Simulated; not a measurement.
Program: an electronic-structure code.

input.yaml

```yaml
crystal:
  periodic: [false, false, false]
  atoms:
    - { symbol: Ga, position_ang: [-0.208333, 0.336322, 0.564348] }
    - { symbol: O, position_ang: [-0.569045, -0.918383, 1.797937] }
    - { symbol: H, position_ang: [-1.102865, -1.649768, 1.437333] }
    - { symbol: Cl, position_ang: [2.062201, 0.38057, -0.057052] }
    - { symbol: Cl, position_ang: [-1.441418, 0.739398, -1.154953] }
    - { symbol: O, position_ang: [0.22814, 1.895995, 1.643938] }
    - { symbol: Al, position_ang: [2.0605, 2.248706, 1.382617] }
    - { symbol: H, position_ang: [2.846515, 1.890022, 2.723324] }
    - { symbol: H, position_ang: [2.293237, 3.527035, 0.467062] }
    - { symbol: H, position_ang: [-0.105033, 1.804203, 2.557645] }
magnetization:
  spin_polarized: true
  initial_magnetization: 1
basis:
  gaussian: { orbitals: def2-SVP }
hamiltonian:
  xc: pbe
  dispersion: d4
neb:
  order_check: false
  images: 5
  f_tol: 0.05
  max_iterations: 8
  final_atoms:
    - { symbol: Ga, position_ang: [0.47246625, 0.16683397, 0.34912048] }
    - { symbol: O, position_ang: [-0.76029277, -0.46578244, 1.92496322] }
    - { symbol: H, position_ang: [-1.68489522, -0.34662991, 1.61996062] }
    - { symbol: Cl, position_ang: [1.94520591, -1.3628012, -0.02528669] }
    - { symbol: Cl, position_ang: [-1.09312845, 0.51761501, -1.12231168] }
    - { symbol: O, position_ang: [0.89276094, 1.55075412, 1.44738452] }
    - { symbol: Al, position_ang: [1.976492, 2.88987175, 1.53406515] }
    - { symbol: H, position_ang: [2.93001641, 3.22642502, 0.29775624] }
    - { symbol: H, position_ang: [1.92927872, 3.73050911, 2.88953389] }
    - { symbol: H, position_ang: [-0.5440048, 0.34730457, 2.44701324] }
  initial_path:
    images:
      - { positions_ang: [[-0.208333, 0.336322, 0.564348], [-0.569045, -0.918383, 1.797937], [-1.102865, -1.649768, 1.437333], [2.062201, 0.38057, -0.057052], [-1.441418, 0.739398, -1.154953], [0.22814, 1.895995, 1.643938], [2.0605, 2.248706, 1.382617], [2.846515, 1.890022, 2.723324], [2.293237, 3.527035, 0.467062], [-0.105033, 1.804203, 2.557645]] }
      - { positions_ang: [[-0.12119975, 0.22072354, 0.37041602], [-0.39808995, -0.60721715, 1.90516085], [-1.06299767, -1.1857427, 1.7625709], [2.05729494, 0.24253129, -0.38362118], [-1.5699446, 0.48820391, -1.18165376], [0.31054321, 1.90653656, 1.30957241], [1.93437359, 2.28060367, 1.54883447], [2.75528912, 1.66936743, 2.65189996], [2.14510858, 3.6266432, 1.09160771], [0.01352154, 1.61245025, 2.28741161]] }
      - { positions_ang: [[-0.03406651, 0.10512508, 0.17648404], [-0.22713489, -0.2960513, 2.0123847], [-1.02313034, -0.7217174, 2.0878088], [2.05238888, 0.10449258, -0.71019037], [-1.6984712, 0.23700982, -1.20835451], [0.39294642, 1.91707813, 0.97520682], [1.80824718, 2.31250134, 1.71505194], [2.66406323, 1.44871287, 2.58047592], [1.99698015, 3.7262514, 1.71615342], [0.13207607, 1.42069749, 2.01717822]] }
      - { positions_ang: [[0.05306674, -0.01047339, -0.01744794], [-0.05617984, 0.01511455, 2.11960856], [-0.983263, -0.2576921, 2.41304671], [2.04748282, -0.03354613, -1.03675955], [-1.8269978, -0.01418428, -1.23505527], [0.47534963, 1.92761969, 0.64084124], [1.68212077, 2.34439901, 1.88126941], [2.57283735, 1.2280583, 2.50905188], [1.84885173, 3.8258596, 2.34069913], [0.25063061, 1.22894474, 1.74694483]] }
      - { positions_ang: [[0.19286657, 0.04862907, 0.10474154], [-0.29088415, -0.14518444, 2.05472678], [-1.21714041, -0.28733804, 2.14868468], [2.01339052, -0.47663116, -0.69960193], [-1.58237468, 0.16308215, -1.19747407], [0.61448673, 1.80199783, 0.909689], [1.78024452, 2.52622325, 1.76553466], [2.69189704, 1.89418054, 1.77195333], [1.87566072, 3.7940761, 2.52364405], [-0.01424786, 0.93506468, 1.98030097]] }
      - { positions_ang: [[0.33266641, 0.10773152, 0.22693101], [-0.52558846, -0.30548344, 1.989845], [-1.45101782, -0.31698397, 1.88432265], [1.97929821, -0.91971618, -0.36244431], [-1.33775156, 0.34034858, -1.15989288], [0.75362384, 1.67637598, 1.17853676], [1.87836826, 2.7080475, 1.64979991], [2.81095673, 2.56030278, 1.03485479], [1.90246972, 3.76229261, 2.70658897], [-0.27912633, 0.64118463, 2.21365711]] }
      - { positions_ang: [[0.47246625, 0.16683397, 0.34912048], [-0.76029277, -0.46578244, 1.92496322], [-1.68489522, -0.34662991, 1.61996062], [1.94520591, -1.3628012, -0.02528669], [-1.09312845, 0.51761501, -1.12231168], [0.89276094, 1.55075412, 1.44738452], [1.976492, 2.88987175, 1.53406515], [2.93001641, 3.22642502, 0.29775624], [1.92927872, 3.73050911, 2.88953389], [-0.5440048, 0.34730457, 2.44701324]] }
```

Run as:

```bash
$ dft run input.yaml --threads 4 --pin off --max-ram 5120MiB --backend cpu --events-out ev --progress --plain --runs-dir out
```

Question: Does this input run?

Answer: The program refused the input.

```
Error: a molecule whose nuclei and cores have a total charge of 98 cannot have a net charge of 0 together with 1 unpaired electrons
```

Time and hardware: the PBE-D4/def2-SVP path search behind this (10 atoms in its input) lasted 0.02 s of wall time on 4 threads of Intel Xeon 6975P-C (Granite Rapids), with a peak memory of 0.052 GiB. The host was shared with other jobs. The program was a development build.
